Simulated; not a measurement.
The numbers below are computed, except where a source is named.
Q: The hassium ion Hs3+ is in [Rn] 5f14 6d5. Level of theory: scalar-relativistic Kohn-Sham, BLYP, spin-polarised, spherical densities, finite nucleus; Fermi nuclear charge, rms radius of each element as measured or else 0.836 A^(1/3) + 0.57 fm (a radial shooting solver on a logarithmic mesh with Libxc functionals). Open shells are filled with parallel spins first. One electron is removed from 6s, 5f, 6d, 6p in turn, with full relaxation. Which removal costs least, and what does each cost?

A: 6d 39.307 eV; 5f 81.452 eV; 6p 81.782 eV; 6s 141.14 eV. The 6d electron leaves first.

Time and hardware: 5 timed runs behind this took 0.9 to 1.1 s of wall time each (median 0.94 s), on one thread (processor not recorded).
